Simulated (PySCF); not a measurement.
Someone meant to run B3LYP/3-21G (PySCF) on Cl$_{2}$Sb (SMILES [Cl][Sb+][Cl]), charge +1, singlet, at a GFN2-xTB geometry (all electrons, no relativity).

PySCF was given this input:
```python
from pyscf import gto, scf, dft

mol = gto.Mole()
mol.atom = '''
    Sb    0.377501   -0.020336    0.458054
    Cl    0.770668    0.353973   -1.774531
    Cl   -1.903172   -0.292964    0.400369
'''
mol.basis = '3-21g'
mol.charge = 1
mol.spin = 0
mol.verbose = 4
mol.unit = 'Bohr'
mol.build()

mf = dft.RKS(mol)
mf.xc = 'b3lyp'
mf.kernel()
```

Output, abridged:

```
PySCF version 2.14.0

[INPUT] verbose = 4
[INPUT] num. atoms = 3
[INPUT] num. electrons = 84
[INPUT] charge = 1
[INPUT] spin (= nelec alpha-beta = 2S) = 0
[INPUT] symmetry False subgroup None
[INPUT] Mole.unit = Bohr
[INPUT] Symbol           X                Y                Z      unit          X                Y                Z       unit  Magmom
[INPUT]  1 Sb     0.199764926300  -0.010761347761   0.242391738171 AA    0.377501000000  -0.020336000000   0.458054000000 Bohr   0.0
[INPUT]  2 Cl     0.407819942785   0.187314444881  -0.939041365271 AA    0.770668000000   0.353973000000  -1.774531000000 Bohr   0.0
[INPUT]  3 Cl    -1.007115250861  -0.155029872420   0.211866150759 AA   -1.903172000000  -0.292964000000   0.400369000000 Bohr   0.0

nuclear repulsion = 837.098977766093
number of shells = 27
number of NR pGTOs = 135
number of NR cGTOs = 57
basis = 3-21g
ecp = {}

******** <class 'pyscf.dft.rks.RKS'> ********
method = RKS
initial guess = minao
damping factor = 0
level_shift factor = 0
DIIS = <class 'pyscf.scf.diis.CDIIS'>
diis_start_cycle = 1
diis_space = 8
diis_damp = 0
SCF conv_tol = 1e-09
SCF conv_tol_grad = None
SCF max_cycles = 50
direct_scf = True
direct_scf_tol = 1e-13
XC library pyscf.dft.libxc version 7.1.2
    S. Lehtola, C. Steigemann, M. J. T. Oliveira, and M. A. L. Marques,  SoftwareX 7, 1–5 (2018)
XC functionals = b3lyp
    P. J. Stephens, F. J. Devlin, C. F. Chabalowski, and M. J. Frisch,  J. Phys. Chem. 98, 11623 (1994)
radial grids:
    Treutler-Ahlrichs [JCP 102, 346 (1995); DOI:10.1063/1.469408] (M4) radial grids

becke partition: Becke, JCP 88, 2547 (1988); DOI:10.1063/1.454033
pruning grids: <function nwchem_prune>
grids dens level: 3
symmetrized grids: False
atomic radii adjust function: <function treutler_atomic_radii_adjust>
small_rho_cutoff = 0
Set gradient conv threshold to 3.16228e-05
Initial guess from minao.
tot grids = 59720
init E= -7197.10505440528
  HOMO = -0.235398173881842  LUMO = -0.10204812411558  gap/eV = 3.62864
cycle= 1 E= -7197.86004142421  delta_E= -0.755  |g|= 0.401  |ddm|=  6.1
  HOMO = -0.487022170305696  LUMO = -0.342363383873207  gap/eV = 3.93637
cycle= 2 E= -7197.90840193874  delta_E= -0.0484  |g|= 0.147  |ddm|= 3.49
  HOMO = -0.450630518662444  LUMO = -0.308940607896687  gap/eV = 3.85558
cycle= 3 E= -7197.91504729837  delta_E= -0.00665  |g|= 0.0218  |ddm|=  1.1
  HOMO = -0.456518445196963  LUMO = -0.311521606017607  gap/eV = 3.94556
cycle= 4 E= -7197.91520758992  delta_E= -0.00016  |g|= 0.00455  |ddm|= 0.154
  HOMO = -0.456782158783665  LUMO = -0.311896485061586  gap/eV = 3.94254
cycle= 5 E= -7197.91521309612  delta_E= -5.51e-06  |g|= 0.000929  |ddm|= 0.0149
  HOMO = -0.456567443457478  LUMO = -0.311708763323033  gap/eV = 3.94181
cycle= 6 E= -7197.91521333988  delta_E= -2.44e-07  |g|= 4.29e-05  |ddm|= 0.00459
  HOMO = -0.456585304034263  LUMO = -0.311719412066038  gap/eV = 3.94200
cycle= 7 E= -7197.91521334069  delta_E= -8.12e-10  |g|= 1.87e-06  |ddm|= 0.000337
  HOMO = -0.456585713008698  LUMO = -0.311719657445538  gap/eV = 3.94201
Extra cycle  E= -7197.9152133407  delta_E= -1.18e-11  |g|= 8.1e-07  |ddm|= 1.77e-05
converged SCF energy = -7197.9152133407
```

### Question
What went wrong, and how is it mended?

### Answer
unit='Bohr' was typed over coordinates in ångström. The run ends without an error, but with the wrong result: -7197.91521 Eh against -7204.00822 Eh for the correct input (6.09 Eh). Signs: nuclear repulsion 837.10 Eh in place of 442.97 Eh. Mend: drop the unit.
```diff
 mol.spin = 0
-mol.unit = 'Bohr'
 mol.build()
```
